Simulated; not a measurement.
Reaction (ligand exchange at a Ge–C bond): `S[CH2][GeH3]` + `OC(F)(F)F` → `FC(F)(F)[O][GeH3]` + CH₃SH

Calculated with an electronic-structure code (gas phase, PBE0-D4/def2-TZVP geometries, no zero-point term in ΔE). CBS: MP2 limit from def2 TZ/QZ plus the TZ coupled-cluster correction, frozen cores. This one scheme is used for every species. Functionals use def2-TZVPP. B3LYP here is the variant with VWN-RPA as its local correlation; programs differ in this. For Ge outer-core shells are correlated without core-valence functions, which leaves a few kJ/mol of doubt a bond. Scalar relativity is left out up to krypton. One conformer a species, not always the lowest.

```json
{"level": "revPBE-D4", "ΔE (kJ/mol)": "-45.5", "difference from CCSD(T)/CBS": "1.4"}
{"level": "B3LYP-D4", "ΔE (kJ/mol)": "-55.6", "difference from CCSD(T)/CBS": "-8.7"}
{"level": "BHLYP-D4", "ΔE (kJ/mol)": "-58.4", "difference from CCSD(T)/CBS": "-11.5"}
{"level": "PBE-QIDH", "ΔE (kJ/mol)": "-47.1", "difference from CCSD(T)/CBS": "-0.2"}
{"level": "PBE", "ΔE (kJ/mol)": "-45.2", "difference from CCSD(T)/CBS": "1.7"}
{"level": "CAM-B3LYP", "ΔE (kJ/mol)": "-59.2", "difference from CCSD(T)/CBS": "-12.3"}
{"level": "CCSD(T)/def2-SVP", "ΔE (kJ/mol)": "-52.2", "difference from CCSD(T)/CBS": "-5.3"}
{"level": "CCSD/def2-TZVPP", "ΔE (kJ/mol)": "-51.5", "difference from CCSD(T)/CBS": "-4.6"}
{"level": "HF/CBS(def2)", "ΔE (kJ/mol)": "-70.4", "difference from CCSD(T)/CBS": "-23.5"}
{"level": "CCSD/CBS(def2)", "ΔE (kJ/mol)": "-48.7", "difference from CCSD(T)/CBS": "-1.8"}
{"level": "CCSD(T)/CBS", "ΔE (kJ/mol)": "-46.9", "difference from CCSD(T)/CBS": "0"}
```

Largest T1 diagnostic among the species: 0.012.

Leaving LDA and LC-ωPBE aside and taking each functional with its dispersion term where it has one, the values, not all of them listed here, spread over 14.2 kJ/mol, from BHLYP-D4 to PBE-D4. LDA lies +7.1 kJ/mol from PBE without D4. In def2-TZVPP, CCSD(T) changes the Hartree–Fock value by +19.0 kJ/mol (the triples alone add +1.8 kJ/mol) and MP2 changes it by +20.6 kJ/mol. At CCSD(T), def2-SVP lies −5.3 kJ/mol from the extrapolated value and def2-TZVPP −2.8 kJ/mol.

CCSD(T)/CBS has its own doubt, a few kJ/mol and more with outer-core shells, so smaller differences from it don't rank the levels.

Wall-clock times of runs on species here (6 to 9 atoms): revPBE-D4/def2-TZVPP single point (4 runs), 0.3 to 3 s each; PBE0-D4/def2-TZVPP single point (4 runs), 0.35 to 4.4 s each; BHLYP-D4/def2-TZVPP single point (4 runs), 0.4 to 5 s each; B3LYP-D4/def2-TZVPP single point (4 runs), 0.5 to 7 s each; PBE0-D4/def2-TZVP relaxation (4 runs), 2.7 to 54 s each; PBE0-D4/def2-TZVP vibrational analysis (4 runs), 7.5 s to 3.1 min each. They ran on 2 to 4 threads of Arm Neoverse V1 or Intel Xeon 6975P-C (where recorded). Some hosts were shared with other jobs. The program was a development build.
